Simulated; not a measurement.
C6H14N4O2W⁺, that is cis-WO2(fmdMe)2 with one electron fewer. Total charge 1; doublet. Geometry PBE-D4/def2-SVP; atoms count from 1.

| atom | x (Å) | y (Å) | z (Å) |
| --- | --- | --- | --- |
| W1 | 1.277 | 0.556 | 0.019 |
| O2 | 2.299 | 0.734 | 1.395 |
| O3 | 2.138 | 1.196 | -1.329 |
| N4 | -0.740 | 0.284 | 1.241 |
| C5 | -1.515 | -0.576 | 2.092 |
| C6 | -1.077 | 1.531 | 0.953 |
| N7 | -0.160 | 2.125 | 0.176 |
| C8 | -0.204 | 3.495 | -0.276 |
| H9 | -1.553 | -1.600 | 1.665 |
| H10 | -2.549 | -0.207 | 2.253 |
| H11 | -1.013 | -0.672 | 3.081 |
| H12 | -2.001 | 2.046 | 1.295 |
| H13 | 0.604 | 4.082 | 0.215 |
| H14 | -1.181 | 3.964 | -0.044 |
| H15 | -0.010 | 3.539 | -1.368 |
| N16 | 1.450 | -1.564 | -0.157 |
| C17 | 2.410 | -2.535 | 0.308 |
| C18 | 0.409 | -1.821 | -0.963 |
| N19 | -0.266 | -0.721 | -1.256 |
| C20 | -1.402 | -0.693 | -2.134 |
| H21 | 3.402 | -2.339 | -0.156 |
| H22 | 2.094 | -3.567 | 0.057 |
| H23 | 2.548 | -2.435 | 1.405 |
| H24 | 0.165 | -2.844 | -1.322 |
| H25 | -2.187 | -0.027 | -1.720 |
| H26 | -1.833 | -1.699 | -2.318 |
| H27 | -1.106 | -0.249 | -3.112 |

In the def2 sets W takes a core potential; there is no spin–orbit coupling. Single mean-field runs in def2-TZVP are fitted with def2-universal-jkfit. The name describes the singlet; other states may take another shape.

Q: Estimate the Mulliken populations from the PBE0/def2-TZVP orbitals of the program.

A: 
```tsv
atom	charge (e)	spin (α − β)	d electrons
W1	1.24	-0.06	3.50
O2	-0.39	0.01	–
O3	-0.39	0.01	–
N4	-0.25	0.28	–
C5	-0.31	-0.02	–
C6	0.11	-0.10	–
N7	-0.20	0.28	–
C8	-0.31	-0.01	–
H9	0.16	0.02	–
H10	0.16	0.00	–
H11	0.19	0.03	–
H12	0.18	0.00	–
H13	0.19	0.02	–
H14	0.16	0.00	–
H15	0.19	0.02	–
N16	-0.20	0.28	–
C17	-0.31	-0.01	–
C18	0.11	-0.10	–
N19	-0.25	0.28	–
C20	-0.31	-0.02	–
H21	0.19	0.02	–
H22	0.16	0.00	–
H23	0.19	0.02	–
H24	0.18	0.00	–
H25	0.16	0.02	–
H26	0.16	0.00	–
H27	0.19	0.03	–
```
Mulliken values depend strongly on the basis.

Q: Where does the spin sit?

A: Summed by element: W -0.06, O 0.02, N 1.13, C -0.26, H 0.18, of 1 unpaired in all. Largest on single atoms: N4 0.28, N19 0.28, N7 0.28.

Q: And the Mayer bond orders between heavy atoms (over 0.3)?

A: W1–O2 2.15 (1.72 Å); W1–O3 2.15 (1.72 Å); W1–N4 0.37 (2.37 Å); W1–N7 0.67 (2.13 Å); W1–N16 0.67 (2.13 Å); W1–N19 0.37 (2.37 Å); N4–C5 0.94 (1.44 Å); N4–C6 1.40 (1.32 Å); C6–N7 1.38 (1.34 Å); N7–C8 0.94 (1.44 Å); N16–C17 0.94 (1.44 Å); N16–C18 1.38 (1.34 Å); C18–N19 1.40 (1.32 Å); N19–C20 0.94 (1.44 Å).
